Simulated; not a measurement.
## Cost against result

Saddle point of C$_{2}$H$_{7}$BO, closed shell (C₂H₇BO ([CH3][BH][O][CH3]) → CH₃BO ([BH]1[CH2][O]1) + CH₄; bonds formed: B1–C4, C2–H5; bonds broken: B1–C2, C4–H5), PBE0-D4/def2-TZVP structure:

```
atom    x (Å)    y (Å)    z (Å)
  B1  -0.4930   0.0415   0.5178
  C2   1.2502  -0.2519   0.4905
  O3  -1.2297  -0.9531  -0.1772
  C4  -1.1555   0.2334  -0.9277
  H5   0.3909   0.4966  -0.2867
  H6  -0.8026   0.6394   1.5000
  H7   1.8698   0.5529   0.8838
  H8   1.7038  -0.6945  -0.3994
  H9   1.1824  -1.0389   1.2428
 H10  -0.6631   0.1255  -1.8957
 H11  -2.0531   0.8488  -0.9481
```

Barriers are electronic and count from the start structure reached by relaxing down the imaginary mode.

Computed with an electronic-structure code (basis: as named in each row); correlated methods freeze the cores. B3LYP uses VWN-RPA correlation. Extrapolation: Hartree–Fock as exp(−7.88 √X), correlation as X^−2.97.

Times are rough, for one single point on 4 threads of a shared host (Arm Neoverse V1).

The estimate by CCSD(T) at an estimated basis limit (MP2 extrapolated from triple and quadruple zeta, plus CCSD(T) − MP2 in triple zeta) is 3.096 eV.

```tsv
method	basis	time (s)	barrier (eV)	method less estimate
HF	STO-3G	under 1	5.531	2.436
PBE-D4	STO-3G	under 1	3.871	0.776
SPW92	def2-SVP	under 1	2.376	-0.720
B3LYP-D4	6-31G	under 1	3.655	0.559
PBE-D4	def2-SVP	under 1	2.580	-0.515
PBE0-D4	def2-SVP	under 1	2.818	-0.278
SPW92	def2-TZVPP	under 1	2.398	-0.698
PBE-D4	def2-TZVPP	1	2.595	-0.501
BLYP-D4	def2-TZVPP	2	2.955	-0.141
B3LYP-D4	def2-TZVPP	2	3.110	0.014
PBE0-D4	def2-TZVPP	2	2.820	-0.276
BHLYP-D4	def2-TZVPP	2	3.412	0.317
CAM-B3LYP-D4	def2-TZVPP	2	3.182	0.087
CCSD(T)	def2-SVP	3	3.185	0.089
wB97M-V	def2-SVP	3	3.023	-0.073
r2SCAN-D4	def2-TZVPP	3	2.794	-0.302
r2SCAN0-D4	def2-TZVPP	3	2.948	-0.148
B2PLYP	def2-TZVPP	4	3.116	0.020
PBE-QIDH	def2-TZVPP	4	2.977	-0.119
RPA on PBE	def2-TZVPP	4	3.081	-0.015
wB97X-V	def2-TZVPP	6	3.064	-0.032
wB97M-V	def2-TZVPP	6	3.040	-0.056
B97M-V	def2-TZVPP	6	2.936	-0.160
MP2	def2-QZVPP	16	2.951	-0.145
CCSD(T)	def2-TZVPP	65	3.095	0.000
```

All methods are single points on the PBE0-D4 structures.

The T1 diagnostic stays at or below 0.015.

Labels in which every atom is bracketed show which atoms are joined, not bond orders.
